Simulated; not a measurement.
`O[CH2][InH][I]` + `BN` → `BNCO` + `[InH2][I]`  (substitution at a C–In bond)

Calculated with an electronic-structure code (gas phase, PBE0-D4/def2-TZVP geometries, no zero-point term in ΔE). CCSD(T)/CBS is the MP2 limit (def2-TZVPP, def2-QZVPP) plus CCSD(T) − MP2 in def2-TZVPP, frozen cores. This one scheme is used for every species. Functionals use def2-TZVPP. B3LYP here is the variant with VWN-RPA as its local correlation; programs differ in this. Elements past krypton have def2 core potentials. For I, In outer-core shells are correlated without core-valence functions, which leaves a few kJ/mol of doubt a bond. Each species was taken in one conformer, which may not be the lowest.

`O[CH2][InH][I]`:

Z-matrix (Å, degrees):
```
C
In 1 2.176
O 1 1.400 2 111.7
H 1 1.091 2 109.2 3 -119.3
H 1 1.098 2 107.6 3 124.1
I 2 2.712 1 102.2 3 -28.3
H 2 1.709 1 144.0 3 152.7
H 3 0.966 1 109.5 2 43.5
```

`BN`:

Cartesian coordinates in Å:
```
B 0.562 0.346 0.174
N -0.578 -0.356 -0.179
H 0.929 1.247 -0.524
H 1.152 0.034 1.168
H -0.942 -1.123 0.361
H -1.122 -0.149 -0.999
```

`BNCO`:

Z-matrix (Å, degrees):
```
C
N 1 1.438
O 1 1.402 2 112.7
H 1 1.095 2 107.2 3 -123.9
H 1 1.093 2 110.7 3 117.5
B 2 1.387 1 126.3 3 115.7
H 2 1.010 1 113.3 3 -62.8
H 3 0.962 1 107.9 2 -61.5
H 6 1.198 2 118.5 1 0.6
H 6 1.196 2 119.2 1 -179.3
```

`[InH2][I]`:

Cartesian coordinates in Å:
```
In -0.070 -0.269 -0.163
I 0.507 1.962 1.191
H 1.164 -1.450 -0.109
H -1.602 -0.243 -0.919
```

(1) Is it downhill or uphill in electronic energy at CCSD(T)/CBS, and by how much? (Best estimate.)

(2) What do these levels give: r2SCAN-D4, B3LYP-D4, ωB97M-V, r2SCANh, SCS-MP2/def2-QZVPP, HF/CBS(def2)? (An estimate is asked.)

Largest T1 diagnostic among the species: 0.012.

Results:

(1) The program gave: Uphill: ΔE = +13.9 kJ/mol.

(2) The program gave: r2SCAN-D4 12.3, B3LYP-D4 12.1, ωB97M-V 6.3, r2SCANh 9.4, SCS-MP2/def2-QZVPP 12.2, HF/CBS(def2) -17.0 kJ/mol.

At CCSD(T), def2-SVP lies −28.6 kJ/mol from the extrapolated value and def2-TZVPP −6.1 kJ/mol. Leaving LDA and LC-ωPBE aside and taking each functional with its dispersion term where it has one, the values, not all of them listed here, spread over 17.2 kJ/mol, from B97M-V to BLYP-D4. LDA lies −7.3 kJ/mol from PBE without D4.

Wall times of runs on species here (4 to 10 atoms): BLYP-D4/def2-TZVPP single point (4 runs), 0.6 to 2.5 s each; CCSD(T)/def2-SVP single point (4 runs), 0.35 to 9 s each; r2SCAN-D4/def2-TZVPP single point (4 runs), 1.1 to 4.8 s each; wB97M-V/def2-TZVPP single point (4 runs), 2.2 to 12 s each; MP2/def2-QZVPP single point (3 runs), 5.5 to 21 s each; PBE0-D4/def2-TZVP vibrational analysis (4 runs), 9 s to 2.5 min each. They ran on 2 threads of Arm Neoverse V1 or Intel Xeon Platinum 8488C (where recorded). Some hosts were shared, and the program was a development build.
